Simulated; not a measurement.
```yaml
crystal:
  periodic: [false, false, false]
  atoms:
    - {symbol: As, position_ang: [-2.265800, 1.786830, 0.328613]}
    - {symbol: Se, position_ang: [-2.948219, 0.104174, 1.692976]}
    - {symbol: Se, position_ang: [0.198754, 2.220412, 0.938457]}
    - {symbol: Se, position_ang: [-1.778331, 0.184726, -1.536587]}
    - {symbol: Se, position_ang: [0.089913, 0.866411, -2.769723]}
    - {symbol: Se, position_ang: [2.398611, -1.952273, -1.582546]}
    - {symbol: Se, position_ang: [1.932522, -2.588231, 0.687720]}
    - {symbol: Se, position_ang: [2.019481, 0.391726, -1.452589]}
    - {symbol: Se, position_ang: [-0.150147, -1.480175, 1.253259]}
    - {symbol: Se, position_ang: [0.503206, 0.466400, 2.440419]}
basis:
  gaussian: {orbitals: def2-SVPD, initial_orbitals: start.molden}
total_charge: -1
hamiltonian: {xc: pbe0, dispersion: d4}
scf: {omitted_lower_state_checks: [starts]}
output: {orbitals: {seedname: orbitals}}
```

The file start.molden holds the orbitals of an earlier run on this structure, at another level or in another basis.

```sh
$ dft run in.yaml --threads 4 --pin off --events-out ev --progress --plain --max-ram 6963MiB
```

Does this run fit into the memory that it is given?

No. It has 407 basis functions, and the program plans for 9 GiB where 7 GiB are given.

Time and hardware: the PBE0-D4/def2-SVPD single point behind this (10 atoms in its input) lasted 9.5 s of wall time on 4 threads of Arm Neoverse V2. The host was shared, and the program was a development build.
